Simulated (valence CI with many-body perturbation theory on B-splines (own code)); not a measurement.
Ts¹⁴⁺: calculated level list

Method: valence CI with perturbative core correlation (CI+MBPT): three valence electrons over a frozen Dirac-Fock core [Rn] 5f14, radial functions for each j: 9 s, 9 p, 10 d, 8 f, 5 g, 3 h, 1 i, with the one-electron correlation potential Σ1 (screened to all orders), the two-electron term Σ2, the three-electron term Σ3, Breit, model QED; selected single and double excitations, second order for the rest (own B-spline code, finite nucleus).

No measured spectrum was set against this ion. As an estimate, terms of the open shell hold to 2 to 4 % of their energy, and close levels can change places. Core correlation moves these levels by up to 12000 cm⁻¹, and in measured spectra 5 to 20 % of such shifts remained as error; rates that hang on mixing are uncertain with them. The list stops below the first excitations out of the core. The start configuration was taken from a lighter ion of the sequence.

Levels 1 to 30 of 30, with energies above the lowest level, (6d3/2^3) J=3/2. "Leading %" is the weight of the configuration and term that name the level; weights of strongly mixed levels are sums over their largest components and can fall short. In the jj column 3d3/2^4 stands for four electrons in 3d with j = 3/2. Lifetimes count E1, E2, E3, M1 and M2 decay at the calculated energies, and are blank where another channel may lead or the interval is too uncertain; long ones can be off by a factor of two.

```csv
No.,Configuration,Term,J,E (cm⁻¹),Leading %,g,Second component,Lifetime,Leading jj
1,6d3,4F,3/2,0,47,0.715,38 % 6d3 2D,,6d3/2^3 (98 %)
2,6d3,4F,5/2,59249,83,1.059,15 % 6d3 2D,198 μs,6d3/2^2 6d5/2 (99 %)
3,6d3,4P,3/2,65687,38,1.189,31 % 6d3 4F,250 μs,6d3/2^2 6d5/2 (98 %)
4,6d3,2G,7/2,71335,48,1.051,34 % 6d3 4F,26.2 ms,6d3/2^2 6d5/2 (96 %)
5,6d3,4P,1/2,71562,57,1.814,42 % 6d3 2P,640 μs,6d3/2^2 6d5/2 (99 %)
6,6d3,2H,9/2,72103,46,1.045,41 % 6d3 2G,,6d3/2^2 6d5/2 (99 %)
7,6d3,2D,5/2,97663,40,1.265,36 % 6d3 4P,1.43 ms,6d3/2^2 6d5/2 (94 %)
8,6d3,4F,7/2,129370,64,1.120,33 % 6d3 2G,105 μs,6d3/2 6d5/2^2 (98 %)
9,6d3,4F,9/2,135030,51,1.141,41 % 6d3 2H,181 μs,6d3/2 6d5/2^2 (98 %)
10,6d3,4P,3/2,139580,41,1.132,38 % 6d3 2D,87.4 μs,6d3/2 6d5/2^2 (99 %)
11,6d3,2P,1/2,141630,57,1.521,43 % 6d3 4P,137 μs,6d3/2 6d5/2^2 (99 %)
12,6d3,4P,5/2,144880,39,1.285,35 % 6d3 2D,168 μs,6d3/2 6d5/2^2 (94 %)
13,6d3,2H,11/2,146320,100,1.090,,433 μs,6d3/2 6d5/2^2 (100 %)
14,6d3,2D,5/2,154060,47,1.102,38 % 6d3 2F,274 μs,6d3/2 6d5/2^2 (97 %)
15,6d3,2F,7/2,155340,79,1.095,19 % 6d3 2G,333 μs,6d3/2 6d5/2^2 (98 %)
16,6d3,2D,3/2,176860,75,0.910,19 % 6d3 2P,153 μs,6d3/2 6d5/2^2 (93 %)
17,6d3,2G,9/2,204680,50,1.165,36 % 6d3 4F,86.3 μs,6d5/2^3 (98 %)
18,6d3,2D,3/2,218600,47,1.117,37 % 6d3 2P,83.4 μs,6d5/2^3 (93 %)
19,6d3,2D,5/2,231320,61,1.172,21 % 6d3 2F,64.4 μs,6d5/2^3 (95 %)
20,6d2.7s,4F,3/2,270170,78,0.497,19 % 6d2.7s 2D,11.0 μs,6d3/2^2 7s (98 %)
21,6d2.7s,4F,5/2,277430,45,1.041,28 % 6d2.7s 2F,6.59 μs,6d3/2^2 7s (97 %)
22,6d2.7s,4P,1/2,299560,60,2.220,26 % 6d2.7s 2S,6.06 μs,6d3/2^2 7s (95 %)
23,6d2.7s,4F,7/2,337650,88,1.221,10 % 6d2.7s 2F,6.66 μs,6d3/2 6d5/2 7s (98 %)
24,6d2.7s,4F,5/2,342620,52,1.111,19 % 6d2.7s 2F,6.53 μs,6d3/2 6d5/2 7s (97 %)
25,6d2.7s,4P,3/2,349500,85,1.570,9 % 6d2.7s 2D,6.41 μs,6d3/2 6d5/2 7s (99 %)
26,6d2.7s,2F,5/2,353970,47,1.186,38 % 6d2.7s 4P,4.75 μs,6d3/2 6d5/2 7s (99 %)
27,6d2.7s,2G,9/2,354610,61,1.195,38 % 6d2.7s 4F,5.91 μs,6d3/2 6d5/2 7s (95 %)
28,6d2.7s,2P,3/2,361710,45,1.084,32 % 6d2.7s 2D,4.99 μs,6d3/2 6d5/2 7s (95 %)
29,6d2.7s,2G,7/2,362030,73,0.956,26 % 6d2.7s 2F,5.50 μs,6d3/2 6d5/2 7s (99 %)
30,6d2.7s,2P,1/2,367040,73,1.182,24 % 6d2.7s 4P,4.47 μs,6d3/2 6d5/2 7s (96 %)
```

The ionisation energy to 6d2 3F_2 of the next ion comes out as 248.79 eV. All 30 levels together are meant to be complete up to 400890 cm⁻¹.

The calculation behind this took 3.4 min of wall time on one thread of Arm Neoverse N1. The host was shared with other jobs.
